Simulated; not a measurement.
PBE against CCSD(T) for ZnHF, multiplicity 1. Each level is taken at its own relaxed geometries (where no basis is named, def2-TZVP; correlated levels with the program's default frozen cores; DFT functionals carry a dispersion term only where D3 is named; B3LYP without a tag has the VWN-RPA local term).

The structure compared is the lowest at CCSD(T) among those that both levels reach and that pass the checks made (modes over 15 cm⁻¹, clear bonding, no singlet with degenerate open orbitals and, where defined, T1 under 0.022 for singlets or 0.03 for open shells and <S²> within 0.1 of the pure value). Its geometry at CCSD(T):

```xyz
3

Zn     0.0817     0.0000    -0.0020
H      1.5884     0.0000    -0.0431
F     -1.6700     0.0000     0.0450
```
Charge 0, spin multiplicity 1.

| quantity | B3LYP/6-31G* | HF | PBE | MP2 | CCSD(T) |
|---|---|---|---|---|---|
| mean F–Zn bond (Å) | 1.712 | 1.757 | ___ | 1.745 | 1.752 |
| mean Zn–H bond (Å) | 1.500 | 1.544 | ___ | 1.486 | 1.507 |
| highest mode (cm⁻¹) | 1989 | 1951 | ___ | 2066 | 1974 |
| harmonic zero-point energy (kcal/mol) | 5.05 | 5.01 | ___ | 5.26 | 5.05 |

Q: Estimate the withheld PBE values from the levels shown.

A: 
- mean F–Zn bond (Å), PBE: 1.763
- mean Zn–H bond (Å), PBE: 1.506
- highest mode (cm⁻¹), PBE: 1988
- harmonic zero-point energy (kcal/mol), PBE: 5.11

PBE − CCSD(T): mean F–Zn bond (Å) +0.010; mean Zn–H bond (Å) -0.001; highest mode (cm⁻¹) +14; harmonic zero-point energy (kcal/mol) +0.06.

The ab initio and DFT runs are restricted. Only some starts were tried; other isomers or loose complexes may lie lower. Modes are matched by rank, not by symmetry. 

CCSD(T) is a level with limits of its own, so these are differences from it and not errors. Atoms up to krypton are treated without relativity. Differences are taken before rounding.
Like structures have the same bonds, angles within 12° and torsions within 30°; open shells and d-metal species must also agree within 0.045 Å and 12 % in the top mode, and such a diatomic may not be both longer by over 0.015 Å and stiffer by over 3 % at one level, to screen out the grossest mismatches of electronic state.
MP2, CCSD(T): Frozen core orbitals: 6, fewer than the noble-gas cores hold.
Bonds are judged by distance (1.2 times the sum of covalent radii, 1.32 for bridging hydrogen, 1.5 where pieces are held stiffly; atoms across a flat four-ring of two O, N, S or halogen bridges, and doubly bridged s-block atoms, are not joined).
